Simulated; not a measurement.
cis-Ru(SnCl3)2(CO)4 (Sn2RuC4Cl6O4), relaxed as a singlet with RKS PBE-D4/def2-SVP, starting from the GFN2-xTB geometry. Force threshold 0.03 eV/Å.

In the def2 sets Ru, Sn take a core potential; there is no spin–orbit coupling. Another isomer (singlet) lies 0.13 eV lower at PBE0-D4/def2-TZVP; other spin states weren't run for this one.

Start:

| atom | x (Å) | y (Å) | z (Å) |
| --- | --- | --- | --- |
| C1 | -0.431 | 0.548 | 2.384 |
| C2 | -2.111 | -1.112 | 0.722 |
| C3 | 0.612 | -1.623 | 1.007 |
| C4 | -1.388 | 1.446 | -0.067 |
| Cl5 | -1.222 | 0.297 | -3.632 |
| Cl6 | 1.800 | -1.575 | -2.714 |
| Cl7 | -1.477 | -2.941 | -1.892 |
| Cl8 | 1.402 | 3.048 | 1.579 |
| Cl9 | 3.764 | 0.332 | 0.749 |
| Cl10 | 2.157 | 2.287 | -1.904 |
| O11 | -0.423 | 0.913 | 3.450 |
| O12 | -3.074 | -1.689 | 0.823 |
| O13 | 1.289 | -2.502 | 1.209 |
| O14 | -1.881 | 2.369 | -0.487 |
| Ru15 | -0.478 | -0.110 | 0.578 |
| Sn16 | -0.278 | -0.932 | -1.922 |
| Sn17 | 1.739 | 1.245 | 0.116 |

| step | energy (eV) | largest force component (eV/Å) | SCF passes |
| --- | --- | --- | --- |
| 1 | -101654.8478 | 2.762 | 23 |
| 2 | -101655.2748 | 0.256 | 29 |
| 3 | -101655.2944 | 0.371 | 23 |
| 4 | -101655.3015 | 0.422 | 28 |
| 5 | -101655.3277 | 0.184 | 21 |
| 6 | -101655.3301 | 0.095 | 22 |
| 7 | -101655.3314 | 0.024 | 23 |
| 8 | -101655.3321 | 0.050 | 23 |
| 9 | -101655.3325 | 0.029 | 23 |
| 10 | -101655.3328 | 0.013 | 23 |

Force components are those of the run's own axes.

End:

```xyz
17

C    -0.4986    0.5545    2.4295
C    -2.1406   -1.1457    0.7671
C     0.6771   -1.6236    0.9856
C    -1.3783    1.4631   -0.1420
Cl   -1.2338    0.3956   -3.6069
Cl    1.9062   -1.5675   -2.5640
Cl   -1.5205   -3.0576   -2.1412
Cl    1.6997    3.2375    1.6366
Cl    3.7792    0.2268    0.7132
Cl    1.9293    2.2392   -1.9791
O    -0.5221    0.9280    3.5172
O    -3.1170   -1.7393    0.8986
O     1.3704   -2.5144    1.2017
O    -1.8851    2.3955   -0.5835
Ru   -0.5045   -0.1142    0.6084
Sn   -0.3134   -1.0158   -1.9455
Sn    1.7518    1.3380    0.2040
```

By distances, no bond broke or formed. The bond that changes most is Ru15–Sn16, from 2.64 to 2.72 Å (atoms count from 1).

The force fell under the threshold at step 7, but the optimiser went on. No frequencies were taken in this run, so the end may be a saddle point.

Run time 25 s (2 threads of AMD EPYC 7R13 on a shared host and a share (18 GiB) of an NVIDIA H100 80GB HBM3), peak host memory 0.99 GiB.
